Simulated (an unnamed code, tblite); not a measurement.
Species of one formula, C4H22N6Ni²⁺ (triplet), each relaxed with PBE-D4/def2-SVP in the unnamed code.

The xTB rows come from tblite. Correlated methods freeze 15 core orbitals; core or outer-core shells of Ni are correlated, in sets that lack core-valence functions. Single mean-field runs in def2-TZVP are fitted with def2-universal-jkfit.

Other spin states weren't relaxed.

A: trans-[Ni(NH3)2(en)2]2+ (C4H22N6Ni²⁺)

B: cis-[Ni(NH3)2(en)2]2+ (C4H22N6Ni²⁺)

Estimate their order by electronic energy at RPA@PBE/def2-TZVP, counted from the lowest.

B (0.0) < A (4.8), in kJ/mol.

Do the other levels pick the same lowest one?

All that were run do. Energies above each level's lowest (kJ/mol):

| level | A | B |
| --- | --- | --- |
| GFN1-xTB | 3.3 | 0.0 |
| GFN2-xTB | 4.4 | 0.0 |
| HF/def2-TZVP | 5.2 | 0.0 |
| PBE-D4/def2-SVP | 2.6 | 0.0 |
| PBE-D4/def2-TZVP | 3.8 | 0.0 |
| BLYP-D4/def2-TZVP | 3.7 | 0.0 |
| r2SCAN-D4/def2-TZVP | 4.2 | 0.0 |
| PBE0-D4/def2-SVP | 3.2 | 0.0 |
| PBE0-D4/def2-TZVP | 4.0 | 0.0 |
| RPA@PBE/def2-TZVP | 4.8 | 0.0 |
| MP2/def2-TZVP | 4.5 | 0.0 |
Point groups (tolerance 0.1 Å): A not assigned, B not assigned. A and B have the same bonds, so they are conformers or stereoisomers.

Hardware: 20 runs behind this (inputs of 33 atoms), on 1 to 2 threads of AMD EPYC 7R13, plus one NVIDIA H100 GPU for 16 of the runs. The unnamed code was a development build.
